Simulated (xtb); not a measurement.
xtb input (GFN2-xTB):

```bash
xtb mol.xyz --gfn 2 --ohess tight --chrg 1 --uhf 1
```
mol.xyz:
```
3

Si    -0.01565372     0.02102130     0.84378636
Cl     0.98678441     1.22453791    -0.41637656
Cl    -0.99270187    -1.20674500    -0.44013113
```

Output:

```
-----------------------------------------------------------
     |                   =====================                   |
     |                           x T B                           |
     |                   =====================                   |
     |                         S. Grimme                         |
     |          Mulliken Center for Theoretical Chemistry        |
     |                    University of Bonn                     |
      -----------------------------------------------------------

   xtb is free software: you can redistribute it and/or modify it under
   the terms of the GNU Lesser General Public License as published by
   the Free Software Foundation, either version 3 of the License, or
   (at your option) any later version.

   xtb is distributed in the hope that it will be useful,
   but WITHOUT ANY WARRANTY; without even the implied warranty of
   MERCHANTABILITY or FITNESS FOR A PARTICULAR PURPOSE.  See the
   GNU Lesser General Public License for more details.

   Cite this work as:
   * C. Bannwarth, E. Caldeweyher, S. Ehlert, A. Hansen, P. Pracht,
     J. Seibert, S. Spicher, S. Grimme, WIREs Comput. Mol. Sci., 2020, 11,
     e01493. DOI: 10.1002/wcms.1493

   for GFN2-xTB:
   * C. Bannwarth, S. Ehlert and S. Grimme., J. Chem. Theory Comput., 2019,
     15, 1652-1671. DOI: 10.1021/acs.jctc.8b01176
   for GFN1-xTB:
   * S. Grimme, C. Bannwarth, P. Shushkov, J. Chem. Theory Comput., 2017,
     13, 1989-2009. DOI: 10.1021/acs.jctc.7b00118
   for GFN0-xTB:
   * P. Pracht, E. Caldeweyher, S. Ehlert, S. Grimme, ChemRxiv, 2019, preprint.
     DOI: 10.26434/chemrxiv.8326202.v1
   for GFN-FF:
   * S. Spicher and S. Grimme, Angew. Chem. Int. Ed., 2020, 59, 15665-15673.
     DOI: 10.1002/anie.202004239

   for ALPB and GBSA implicit solvation:
   * S. Ehlert, M. Stahn, S. Spicher, S. Grimme, J. Chem. Theory Comput.,
     2021, 17, 4250-4261. DOI: 10.1021/acs.jctc.1c00471

   for ddCOSMO and CPCM-X implicit solvation:
   * M. Stahn, S. Ehlert, S. Grimme, J. Phys. Chem. A,
     2023, XX, XXXX-XXXX. DOI: 10.1021/acs.jpca.3c04382

   for DFT-D4:
   * E. Caldeweyher, C. Bannwarth and S. Grimme, J. Chem. Phys., 2017,
     147, 034112. DOI: 10.1063/1.4993215
   * E. Caldeweyher, S. Ehlert, A. Hansen, H. Neugebauer, S. Spicher,
     C. Bannwarth and S. Grimme, J. Chem. Phys., 2019, 150, 154122.
     DOI: 10.1063/1.5090222
   * E. Caldeweyher, J.-M. Mewes, S. Ehlert and S. Grimme, Phys. Chem. Chem. Phys.
     2020, 22, 8499-8512. DOI: 10.1039/D0CP00502A

   for sTDA-xTB:
   * S. Grimme and C. Bannwarth, J. Chem. Phys., 2016, 145, 054103.
     DOI: 10.1063/1.4959605

   in the mass-spec context:
   * V. Asgeirsson, C. Bauer and S. Grimme, Chem. Sci., 2017, 8, 4879.
[...]
 q only:       -0.017       0.026       0.278
   full:       -0.012       0.024      -0.086       0.230
molecular quadrupole (traceless):
                xx          xy          yy          xz          yz          zz
 q only:        0.236       3.913       1.857       0.014       0.053      -2.093
  q+dip:        0.780       7.209       3.766       0.054       0.073      -4.546
   full:        1.204       4.751       3.171       0.067       0.040      -4.375

           -------------------------------------------------
          |                Geometry Summary                 |
           -------------------------------------------------

      molecular mass/u    :       98.9913739
   center of mass at/Å    :       -0.0066492       0.0127960      -0.0412683
  moments of inertia/u·Å² :        0.1120642E+02   0.2282234E+03   0.2394299E+03
rotational constants/cm⁻¹ :        0.1504283E+01   0.7386460E-01   0.7040739E-01

 * 2 selected distances

     #   Z          #   Z                                           value/Å
     1  14 Si       2  17 Cl                                      1.9429607 (min)
     1  14 Si       3  17 Cl                                      1.9432915 (max)

 * 1 distinct bonds (by element types)

   Z      Z             #   av. dist./Å        max./Å        min./Å
  14 Si  17 Cl          2     1.9431261     1.9432915     1.9429607

           -------------------------------------------------
          |               Frequency Printout                |
           -------------------------------------------------
 projected vibrational frequencies (cm⁻¹)
eigval :       -0.00    -0.00     0.00     0.00     0.00     0.00
eigval :      162.49   500.19   713.55
 reduced masses (amu)
   1: 32.76   2: 34.92   3: 33.21   4: 31.07   5: 34.61   6: 34.35   7: 32.44   8: 33.19
   9: 30.42
 IR intensities (km·mol⁻¹)
   1:  9.11   2:  8.91   3:  4.07   4:  1.78   5:  0.95   6:  4.67   7:  5.24   8:  3.44
   9: 81.88
 Raman intensities (Ä⁴*amu⁻¹)
   1:  0.00   2:  0.00   3:  0.00   4:  0.00   5:  0.00   6:  0.00   7:  0.00   8:  0.00
   9:  0.00
 output can be read by thermo (or use thermo option).
 writing <g98.out> molden fake output.
 recommended (thermochemical) frequency scaling factor: 1.0
           -------------------------------------------------
          |             Thermodynamic Functions             |
           -------------------------------------------------

c2v symmetry found (for desy threshold:  0.10E+00) used in thermo

          ...................................................
          :                      SETUP                      :
          :.................................................:
          :  # frequencies                           3      :
          :  # imaginary freq.                       0      :
          :  linear?                             false      :
          :  only rotor calc.                    false      :
          :  symmetry                              c2v      :
          :  rotational number                       2      :
          :  scaling factor                  1.0000000      :
          :  rotor cutoff                   50.0000000 cm⁻¹ :
          :  imag. cutoff                  -20.0000000 cm⁻¹ :
          :.................................................:
Note: The following floating-point exceptions are signalling: IEEE_UNDERFLOW_FLAG IEEE_DENORMAL
normal termination of xtb

    mode    ω/cm⁻¹     T·S(HO)/kcal·mol⁻¹    T·S(FR)/kcal·mol⁻¹   T·S(vib)
   ------------------------------------------------------------------------
       1    162.49    -0.75153 ( 99.11%)    -0.70722 (  0.89%)    -0.75114
   ------------------------------------------------------------------------

   temp. (K)  partition function   enthalpy   heat capacity  entropy
                                   cal/mol     cal/K/mol   cal/K/mol   J/K/mol
 298.15  VIB   2.09                  598.155      3.934      3.468
         ROT  0.299E+05              888.752      2.981     23.460
         INT  0.624E+05             1486.907      6.915     26.928
         TR   0.953E+27             1481.254      4.968     39.670
         TOT                        2968.1611    11.8827    66.5975   278.6438

       T/K    H(0)-H(T)+PV         H(T)/Eh          T*S/Eh         G(T)/Eh
   ------------------------------------------------------------------------
    298.15    0.473007E-02    0.786534E-02    0.316426E-01   -0.237773E-01
   ------------------------------------------------------------------------

         :::::::::::::::::::::::::::::::::::::::::::::::::::::
         ::                  THERMODYNAMIC                  ::
         :::::::::::::::::::::::::::::::::::::::::::::::::::::
         :: total free energy         -10.418312683371 Eh   ::
         ::.................................................::
         :: total energy              -10.394535411484 Eh   ::
         :: zero point energy           0.003135270572 Eh   ::
         :: G(RRHO) w/o ZPVE           -0.026912542460 Eh   ::
         :: G(RRHO) contrib.           -0.023777271888 Eh   ::
         :::::::::::::::::::::::::::::::::::::::::::::::::::::

optimized geometry written to: xtbopt.xyz

           -------------------------------------------------
          | TOTAL ENERGY              -10.394535411484 Eh   |
          | TOTAL ENTHALPY            -10.386670075134 Eh   |
          | TOTAL FREE ENERGY         -10.418312683371 Eh   |
          | GRADIENT NORM               0.000497175138 Eh/α |
          | HOMO-LUMO GAP               1.958956184548 eV   |
           -------------------------------------------------

------------------------------------------------------------------------
------------------------------------------------------------------------
 total:
 SCF:
 ANC optimizer:
 analytical hessian:
```
